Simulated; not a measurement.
Reaction (ligand exchange at the Si–C bond): `O[SiH2]/C=C\[SiH2]O` + H₂S → `O[SiH2]S` + `C=C[SiH2]O`

Program: an electronic-structure code. Geometries: PBE0-D4/def2-TZVP. ΔE: electronic, gas phase. CBS: MP2 limit from def2 TZ/QZ plus the TZ coupled-cluster correction, frozen cores. This one scheme is used for every species. Functionals use def2-TZVPP. B3LYP here is the variant with VWN-RPA as its local correlation; programs differ in this. Each species was taken in one conformer, which may not be the lowest.

`O[SiH2]/C=C\[SiH2]O`:

Cartesian coordinates in Å:
```
O -0.227 2.039 0.109
Si -1.050 1.064 -0.965
C -1.190 -0.700 -0.382
C -0.269 -1.434 0.255
Si 1.482 -0.985 0.733
O 2.016 0.411 0.067
H -0.690 2.282 0.913
H -2.433 1.586 -1.134
H -0.300 1.187 -2.236
H -2.158 -1.168 -0.581
H -0.555 -2.452 0.539
H 2.380 -2.063 0.251
H 1.532 -0.960 2.224
H 1.463 1.194 0.207
```

H₂S:

Z-matrix (Å, degrees):
```
S
H 1 1.341
H 1 1.341 2 92.3
```

`O[SiH2]S`:

```xyz
7

O    -1.103   -0.931   -0.419
Si    0.187   -0.320    0.393
S     0.616    1.711   -0.099
H    -1.916   -0.423   -0.396
H    -0.034   -0.267    1.860
H     1.307   -1.215    0.037
H     0.943    1.446   -1.376
```

`C=C[SiH2]O`:

Z-matrix (Å, degrees):
```
Si
C 1 1.857
O 1 1.649 2 111.4
H 1 1.491 2 108.7 3 122.7
H 1 1.484 2 111.0 3 -117.5
C 2 1.330 1 122.9 3 6.6
H 2 1.090 1 118.9 3 -173.1
H 3 0.958 1 117.3 2 72.7
H 6 1.087 2 121.4 1 0.7
H 6 1.086 2 122.4 1 -179.7
```

```csv
level,ΔE (kJ/mol),difference from CCSD(T)/CBS
PBE-D4,-56.8,3.6
r2SCAN-D4,-60.7,-0.3
PBE0-D4,-59.7,0.7
B3LYP-D4,-54.5,5.9
ωB97X-V,-60.0,0.4
ωB97M-V,-59.4,1.0
B2PLYP,-63.0,-2.6
PBE,-63.6,-3.2
r2SCAN,-62.9,-2.5
PBE0,-65.9,-5.5
B3LYP,-65.0,-4.6
HF/def2-TZVPP,-75.1,-14.7
MP2/def2-TZVPP,-60.7,-0.3
SCS-MP2/def2-TZVPP,-61.5,-1.1
CCSD/def2-TZVPP,-59.7,0.7
CCSD(T)/def2-TZVPP,-57.1,3.3
HF/def2-QZVPP,-75.5,-15.1
MP2/def2-QZVPP,-62.8,-2.4
SCS-MP2/def2-QZVPP,-63.6,-3.2
HF/CBS(def2),-75.5,-15.1
MP2/CBS(def2),-64.0,-3.6
CCSD/CBS(def2),-63.0,-2.6
CCSD(T)/CBS,-60.4,0
```

Largest T1 diagnostic among the species: 0.012.

In def2-TZVPP, CCSD(T) changes the Hartree–Fock value by +18.0 kJ/mol (the triples alone add +2.5 kJ/mol) and MP2 changes it by +14.4 kJ/mol. The D4 term adds +10.6 kJ/mol with B3LYP and +6.2 kJ/mol with PBE0; it sums over pairs of atoms, weighted by their polarisabilities, and B3LYP, whose exchange is more repulsive, gets the larger term.

CCSD(T)/CBS has its own doubt, a few kJ/mol and more with outer-core shells, so smaller differences from it don't rank the levels.

Wall times of runs on species here (3 to 14 atoms): PBE-D4/def2-TZVPP single point (4 runs), 0.2 to 17 s each on 2 threads, plus one NVIDIA H100 GPU for one of the runs; r2SCAN-D4/def2-TZVPP single point (4 runs), 0.45 to 30 s each on 2 threads, plus one NVIDIA H100 GPU for one of the runs; wB97M-V/def2-TZVPP single point (4 runs), 0.7 to 24 s each on 2 threads, plus one NVIDIA H100 GPU for one of the runs; PBE0-D4/def2-TZVP vibrational analysis (3 runs), 2.9 s to 4 min each on 2 threads. They ran on AMD EPYC 7571 or AMD EPYC 7R13 (where recorded). Some hosts and some GPUs were shared, and the program was a development build.
